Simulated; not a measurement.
Reactions of CH2BClFN (`C=NB(F)Cl`).

Isolated molecules relaxed with PBE0-D4/def2-TZVP; ΔE leaves out vibrations. CBS: MP2 limit from def2 TZ/QZ plus the TZ coupled-cluster correction, frozen cores. This one scheme is used for every species, atoms too. DFT in def2-TZVPP. No spin–orbit coupling; open shells (•) take unrestricted orbitals. Spin–orbit coupling would lower the free atoms: a little for B, C, Cl, F. Elements past krypton have def2 core potentials. For Br, Sn outer-core shells are correlated without core-valence functions, so the limit isn't a true one: a few kJ/mol of doubt a bond, and 10 to 20 or more in all where bonds break to atoms. Scalar relativity is left out up to krypton. One conformer a species, not always the lowest.

```json
{"reaction": "`C=NB(F)Cl` + SiH₄ → `C=NB(F)[SiH3]` + HCl", "PBE-D4 (eV)": "0.86", "ωB97X-V (eV)": "1.00", "CCSD/CBS(def2) (eV)": "0.99", "CCSD(T)/CBS(def2) (eV)": "0.97"}
{"reaction": "`C=NB(F)Cl` + H₂ → `C=NBF` + HCl", "PBE-D4 (eV)": "0.63", "ωB97X-V (eV)": "0.60", "CCSD/CBS(def2) (eV)": "0.55", "CCSD(T)/CBS(def2) (eV)": "0.59"}
{"reaction": "`C=NB(F)Cl` + `CC(C)[NH][AlH2]` → `C=NBF` + `CC(C)[NH][AlH][Cl]`", "PBE-D4 (eV)": "-0.88", "ωB97X-V (eV)": "-0.93", "CCSD/CBS(def2) (eV)": "-0.99", "CCSD(T)/CBS(def2) (eV)": "-0.97"}
{"reaction": "`C=NB(F)Cl` + `CCO` → `CCOB(F)Cl` + `C=N`", "PBE-D4 (eV)": "-0.60", "ωB97X-V (eV)": "-0.73", "CCSD/CBS(def2) (eV)": "-0.74", "CCSD(T)/CBS(def2) (eV)": "-0.75"}
{"reaction": "`C=NB(F)Cl` + `O=C=[N][SnH3]` → `O=C=NB(F)Cl` + `C=[N][SnH3]`", "PBE-D4 (eV)": "0.27", "ωB97X-V (eV)": "0.32", "CCSD/CBS(def2) (eV)": "0.33", "CCSD(T)/CBS(def2) (eV)": "0.30"}
{"reaction": "`C=NB(F)Cl` + HBr → `C=NB(F)Br` + HCl", "PBE-D4 (eV)": "0.09", "ωB97X-V (eV)": "0.11", "CCSD/CBS(def2) (eV)": "0.07", "CCSD(T)/CBS(def2) (eV)": "0.07"}
{"reaction": "`C=NB(F)Cl` + NH₃ → `NB(F)Cl` + `C=N`", "PBE-D4 (eV)": "-0.41", "ωB97X-V (eV)": "-0.51", "CCSD/CBS(def2) (eV)": "-0.52", "CCSD(T)/CBS(def2) (eV)": "-0.51"}
{"reaction": "`C=NB(F)Cl` + `FC(F)(F)[SiH3]` → `C=NB(F)[SiH3]` + `FC(F)(F)Cl`", "PBE-D4 (eV)": "1.23", "ωB97X-V (eV)": "1.38", "CCSD/CBS(def2) (eV)": "1.45", "CCSD(T)/CBS(def2) (eV)": "1.42"}
{"reaction": "`C=NB(F)Cl` + CH₄ → `C=NB(C)F` + HCl", "PBE-D4 (eV)": "0.81", "ωB97X-V (eV)": "0.81", "CCSD/CBS(def2) (eV)": "0.78", "CCSD(T)/CBS(def2) (eV)": "0.79"}
{"reaction": "`C=NB(F)Cl` → B• + C• + Cl• + F• + 2 H• + N•", "PBE-D4 (eV)": "31.77", "ωB97X-V (eV)": "30.57", "CCSD/CBS(def2) (eV)": "29.73", "CCSD(T)/CBS(def2) (eV)": "30.34"}
```

Largest T1 diagnostic: 0.016, for `O=C=[N][SnH3]`.

Wall-clock times of runs on species here (2 to 15 atoms): PBE-D4/def2-TZVPP single point (22 runs), 0.1 to 23 s each on 2 to 4 threads, plus one NVIDIA H100 GPU for one of the runs; wB97X-V/def2-TZVPP single point (22 runs), 0.15 to 15 s each on 2 to 4 threads, plus one NVIDIA H100 GPU for one of the runs; PBE0-D4/def2-TZVP relaxation (22 runs), 0.15 to 94 s each on 2 to 4 threads, plus one NVIDIA H100 GPU for one of the runs; PBE0-D4/def2-TZVP vibrational analysis (20 runs), 0.15 s to 4.3 min each on 2 to 4 threads. They ran on various AMD EPYC and Arm Neoverse processors (where recorded). Some hosts and some GPUs were shared, so the times are rough. The program was a development build.
